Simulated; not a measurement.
Question: Fm3+, configuration [Rn] 5f11. Calculated with a radial shooting solver on a logarithmic mesh with Libxc functionals: Dirac Kohn-Sham, BLYP, spin-unpolarised, spherical densities, point nucleus; open shells fill j = l - 1/2 first.

Spin-orbit splittings of the eigenvalues, e(l+1/2) - e(l-1/2), with zeta = 2 splitting/(2l+1) and mean radii in bohr:

| shell | occ. | splitting (eV) | zeta (eV) | <r> j=l-1/2 | <r> j=l+1/2 |
|---|---|---|---|---|---|
| 2p | 6 | 5858 | 3905 | 0.03948 | 0.05089 |
| 3p | 6 | 1379 | 919.5 | 0.1208 | 0.1412 |
| 3d | 10 | 264.4 | 105.8 | 0.1211 | 0.1270 |
| 4p | 6 | 374.5 | 249.6 | 0.2759 | 0.3148 |
| 4d | 10 | 66.32 | 26.53 | 0.3084 | 0.3195 |
| 4f | 14 | 18.42 | 5.263 | 0.3022 | 0.3075 |
| 5p | 6 | 97.14 | 64.76 | 0.5839 | 0.6654 |
| 5d | 10 | 14.36 | 5.743 | 0.7270 | 0.7547 |
| 5f | 11 | ? | ? | 1.051 | 1.084 |
| 6p | 6 | 15.67 | 10.45 | 1.373 | 1.626 |

Estimate the 5f splitting.

Answer: 2.078 eV (zeta = 0.5936 eV).

Time and hardware: the calculation behind this took 0.35 s (wall time) on one thread (processor not recorded).
